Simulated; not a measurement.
A set of 12 reactions (group exchange), with CCSD(T)/CBS values in kJ/mol:

```csv
reaction,ΔE
`F[SiH2][SiH](F)F` + `C=C` → `C=C[SiH](F)[SiH2]F` + H–F,135.8
`CC[Si]N` + `CO/C=C/F` → `CO/C(C)=C\F` + `C[Si]N`,-28.6
`NB(N)Cl` + `CC(C)S` → `CB(N)Cl` + `CC(N)S`,113.6
`[F][Ge]([F])([F])[SH]` + `C#CC(C)(C)F` → `C#[C][Ge]([F])([F])[F]` + `CC(C)(F)S`,56.1
`CCCC=O` + `CC` → `CCCCC=O` + CH₄,-6.9
`O[SiH](O)[SiH2][SiH3]` + `C[O][AlH2]` → `C[O][AlH][SiH2][SiH3]` + `O[SiH2]O`,-20.8
`C[O][Hf]([Cl])([Cl])[Cl]` + `C1N[SiH2]S1` → `C[SiH]1NCS1` + `[OH][Hf]([Cl])([Cl])[Cl]`,-95.8
`CSS[SiH2][SiH3]` + `OCS` → `OC([SiH3])S` + `CSS[SiH3]`,22.4
`BB[SiH2]F` + SiH₄ → `F[SiH2]B[SiH3]` + BH₃,30.6
`C[Si](C)(F)[SeH]` + `COCC#N` → `C[Si](C)(F)C#N` + `COC[SeH]`,37.7
`CN(C)B[SiH3]` + `C=C[SiH2][SiH3]` → `C=C([SiH3])[SiH2][SiH3]` + `BN(C)C`,-22.6
`BC(B)CF` + `[ZnH2]` → `F[CH2][ZnH]` + `BCB`,5.6
```

Program: an electronic-structure code. Geometries: PBE0-D4/def2-TZVP. ΔE: electronic, gas phase. CCSD(T)/CBS adds triple-zeta CCSD(T) − MP2 to the extrapolated MP2 energy (def2 sets, frozen cores). This one scheme is used for every species. Double bonds are as drawn, so ΔE can hold a change between cis and trans. DFT in def2-TZVPP. Elements past krypton have def2 core potentials. For Ge, Hf, Se outer-core shells are correlated without core-valence functions, which leaves a few kJ/mol of doubt a bond. Scalar relativity is left out up to krypton. One conformer a species, not always the lowest.

Question: Give the mean, mean absolute and largest difference (level minus CCSD(T)/CBS, kJ/mol) for: PBE-D4, r2SCAN-D4, PBE0-D4, B2PLYP, PBE, r2SCAN, HF/def2-TZVPP, MP2/def2-TZVPP, SCS-MP2/def2-TZVPP, CCSD/def2-TZVPP, MP2/def2-QZVPP, HF/CBS(def2), MP2/CBS(def2), CCSD/CBS(def2). (Estimate.)

Answer: The calculation gave: 
```json
{"level": "PBE-D4", "mean": "2.9", "mean absolute": "6.1", "largest": "13.3"}
{"level": "r2SCAN-D4", "mean": "2.9", "mean absolute": "3.5", "largest": "13.4"}
{"level": "PBE0-D4", "mean": "3.2", "mean absolute": "4.9", "largest": "11.1"}
{"level": "B2PLYP", "mean": "2.3", "mean absolute": "3.6", "largest": "9.9"}
{"level": "PBE", "mean": "3.7", "mean absolute": "6.6", "largest": "15.3"}
{"level": "r2SCAN", "mean": "3.1", "mean absolute": "3.8", "largest": "13.9"}
{"level": "HF/def2-TZVPP", "mean": "5.6", "mean absolute": "7.6", "largest": "26.3"}
{"level": "MP2/def2-TZVPP", "mean": "-1.0", "mean absolute": "2.0", "largest": "-7.2"}
{"level": "SCS-MP2/def2-TZVPP", "mean": "0.0", "mean absolute": "3.4", "largest": "8.3"}
{"level": "CCSD/def2-TZVPP", "mean": "1.3", "mean absolute": "1.9", "largest": "6.3"}
{"level": "MP2/def2-QZVPP", "mean": "-1.2", "mean absolute": "2.2", "largest": "-8.1"}
{"level": "HF/CBS(def2)", "mean": "5.7", "mean absolute": "7.9", "largest": "29.0"}
{"level": "MP2/CBS(def2)", "mean": "-1.4", "mean absolute": "2.9", "largest": "-8.3"}
{"level": "CCSD/CBS(def2)", "mean": "0.9", "mean absolute": "1.0", "largest": "3.9"}
```

The largest T1 diagnostic in the set is 0.016, for `[ZnH2]` (customary mark 0.02).

CCSD(T)/CBS is a level of theory with its own doubt, and the functionals carry their triple-zeta basis error, so these figures describe this set and don't rank the functionals.

Wall times of runs on species here (2 to 16 atoms): PBE-D4/def2-TZVPP single point (48 runs), 0.2 to 15 s each on 2 to 4 threads, plus one NVIDIA H100 GPU for 4 of the runs; PBE0-D4/def2-TZVPP single point (48 runs), 0.15 to 13 s each on 2 to 4 threads, plus one NVIDIA H100 GPU for 4 of the runs; CCSD(T)/def2-QZVPP single point (8 runs), 0.75 s to 4.8 min each on 2 threads, plus one NVIDIA H100 GPU for 3 of the runs; MP2/def2-QZVPP single point (38 runs), 4.5 to 55 s each on 2 to 4 threads, plus one NVIDIA H100 GPU for 5 of the runs; CCSD(T)/def2-TZVPP single point (46 runs), 0.25 s to 16 min each on 2 to 4 threads, plus one NVIDIA H100 GPU for 7 of the runs; PBE0-D4/def2-TZVP vibrational analysis (34 runs), 1.2 s to 5.5 min each on 2 to 4 threads, plus one NVIDIA H100 GPU for one of the runs. They ran on various AMD EPYC, Arm Neoverse and Intel Xeon processors (where recorded). Some hosts and some GPUs were shared, and the program was a development build.
